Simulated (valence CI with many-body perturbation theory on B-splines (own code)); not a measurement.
## Ds XLVIII: key properties

Level of theory: relativistic CI+MBPT: three valence electrons over a frozen Dirac-Fock core [Kr] 4d10 4f14, radial functions for each j: 11 s, 11 p, 9 d, 7 f, 5 g, 2 h, 1 i, with the one-electron correlation potential Σ1, the two-electron term Σ2, the three-electron term Σ3, Breit, model QED; selected CI, second order for the rest (own B-spline code, finite nucleus).

No measured spectrum was set against this ion. As an estimate, large intervals hold to a few tenths of a per cent, small ones and those within an open d or f shell to about a per cent. The list stops below the first excitations out of the core. The start configuration was taken from a lighter ion of the sequence.

Levels are named by their leading jj configuration (3d3/2^4 stands for four electrons in 3d with j = 3/2), which in mixed levels can hold well under half, so a name can repeat and another be missing.

Rates and lifetimes use the calculated energies. Strong lines usually hold to 10 to 20 %, long lifetimes can be off by a factor of two.

(1) What is the ground level?

(2) Name the longest-lived excited levels whose lifetime is computed, and their main decay.

(3) Among levels below 2973800 cm⁻¹, which E1 lines absorb most strongly from the ground level?

(4) Where does the other parity begin?

(5) What is the ionisation energy?

(6) How well does LS coupling describe the low levels?

Answers

(1) (5s^2 5p1/2) J=1/2, composition 100 % 5s²5p ²P°, g = 0.658.

(2) (5s^2 5p3/2) J=3/2 at 1956400 cm⁻¹ lives 3.70 ns, mostly by E1 to (5s 5p1/2^2) J=1/2.

(3) to (5s 5p1/2 5p3/2) J=3/2 at 3.487 nm, f = 0.937; to (5s 5p1/2 5p3/2) J=1/2 at 3.481 nm, f = 0.689; to (5s 5p1/2^2) J=1/2 at 11.43 nm, f = 0.125.

(4) At (5s 5p1/2^2) J=1/2, 874690 cm⁻¹.

(5) 2182.8 eV.

(6) Among the lowest 7 levels the leading LS term, summed over configurations, holds 76 % on average. For single configurations the figures are 75 % in LS and 99 % in jj coupling. Terms mix most in the J = 1/2 level at 874690 cm⁻¹, where the leading one holds 49 %.

Time and hardware: the run behind this took 56 s of wall time on one thread of Intel Xeon 6975P-C (Granite Rapids). The host was shared, so the time is rough.
